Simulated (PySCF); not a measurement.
Isomers C₈H₉F:

A. `InChI=1S/C8H9F/c1-4-7(2)8(3)5-6-9/h4-6H,1-3H2/b6-5-`
B. SMILES FCCc1ccccc1
C. SMILES C=C(C=C)C1=C[C@H](F)C1

Spectrum 1. ¹H NMR (300 MHz, computed): δ 6.75 (m, 1H), 6.50 (m, 1H), 5.93 (m, 1H), 5.68 (m, 1H), 5.58 (m, 1H), 5.57 (m, 1H), 5.49 (m, 1H), 2.88 (m, 1H), 2.85 (m, 1H). ¹³C{¹H} NMR (computed): δ 153.9 (C), 147.7 (C), 143.6 (CH), 140.7 (CH), 126.1 (CH2), 125.9 (CH2), 86.3 (CH), 40.5 (CH2).

Spectrum 2. ¹H NMR (300 MHz, computed): δ 6.80 (m, 1H), 6.64 (m, 1H), 5.72 (m, 1H), 5.65 (m, 1H), 5.63 (br s, 1H), 5.58 (m, 1H), 5.47 (m, 1H), 5.34 (m, 1H), 5.05 (br s, 1H). ¹³C{¹H} NMR (computed): δ 158.5 (CH), 156.9 (C), 149.4 (C), 146.5 (CH), 125.9 (CH2), 125.0 (CH2), 124.6 (CH2), 120.3 (CH).

Spectrum 3. ¹H NMR (300 MHz, computed): δ 7.65 (m, 2H), 7.56 (m, 1H), 7.54 (m, 2H), 4.63 (m, 2H), 3.14 (m, 2H). ¹³C{¹H} NMR (computed): δ 141.2 (C), 134.9 (CH), 134.5 (CH), 132.3 (CH), 89.3 (CH2), 42.8 (CH2).

- shieldings: GIAO PBE0/pcSseg-1
- structure optimised with GFN2-xTB
- code: PySCF 2.14
- a single conformation, gas phase, non-relativistic Hamiltonian, one averaged value for each set of equivalent atoms

δ = σ(ref) − σ, references computed at the same level: TMS for ¹H (σref 31.72), ¹³C (σref 186.93). Splittings of carbon signals by F and P are missing where no couplings were computed. Where no couplings were computed, multiplicities follow the n + 1 count of equivalent neighbours, and m marks all less simple cases (inequivalent or close neighbours, rings, F or P nearby). Shifts are as computed. Against solution values, carbons near 30 ppm lie about +3 ppm off and those near 130 ppm about +5 ppm. Of 1211 compounds with measured shifts, 218 miss one by over three times the rms of a fit or turn the order of signals round; such compounds aren't used in these exercises.

**Question.** Match each spectrum to its structure.

**Answer.** 1–C, 2–A, 3–B.

- Spectrum 1 (C): 8 ¹³C signals; δC 153.9 is a fully substituted alkene carbon; δC 147.7 is a fully substituted alkene carbon.
- Spectrum 2 (A): 8 ¹³C signals; δC 158.5 is an alkene CH; δC 156.9 is a fully substituted alkene carbon.
- Spectrum 3 (B): 6 ¹³C signals; δC 134.9 is an aromatic CH; δC 134.5 is an aromatic CH.

Run times: 3 timed runs behind this (PBE0/pcSseg-1 NMR shielding; inputs of 18 atoms) took 31 s to 1.8 min of wall time each, on one thread of Intel Xeon at 2.5 GHz (where recorded). Some hosts were shared with other jobs.
